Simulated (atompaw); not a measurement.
## Building the PAW (atompaw) potential for erbium (Er) (PBEsol, scalar-relativistic).

atompaw 4.2.0.5 input, output lines left out:

```
Er 68
GGA-PBESOL scalarrelativistic loggrid 2001 logderivrange -6 5 276
6 6 5 4 0 0
6 0 1.75
6 1 0.25
5 2 0
4 3 12
0 0 0
c
c
c
c
v
v
c
c
c
v
v
c
c
v
v
3
3.00 2.30 2.60 2.00
n
n
y
4
n
y
3.85
n
custom polynom2 7 10 vanderbiltortho besselshape
bessel
2.10
3.00
1.85
3.00
3.00
2.55
1.20
1.20
```

All-electron outer shells of the reference configuration (PBEsol, scalar-relativistic, ld1.x):

```csv
shell,level (eV),outermost node (bohr),outermost maximum (bohr)
4p,-314.62,0.27,0.49
4d,-165.62,0.25,0.51
5s,-52.31,0.60,1.11
5p,-26.82,0.65,1.28
6s,-4.08,1.52,3.34
4f,-3.58,–,0.51
6p,-1.30,1.86,4.68
5d,-1.21,0.73,2.08
```

What the tests gave:

| Quantity | Value |
| --- | --- |
| Lowest eigenvalue of the overlap operator | 0.44 (s channel) |
| Overlap eigenvalues printed by atompaw (projector basis) | 0.375, 0.376, 0.496, 0.739, 27.4, 305, 8.92e+03, 9.47e+03 |
| Share of each valence orbital outside the PAW sphere | 5s 0 %, 6s 74 %, 5p 1 %, 6p 94 %, 5d 52 %, 4f 1 % |

A Bessel basis up to 400 Ry misses an occupied level by 0.07 Ry, so cutoffs and ghosts were not judged.

Generation and tests took about 86 s on one core of a shared server CPU.
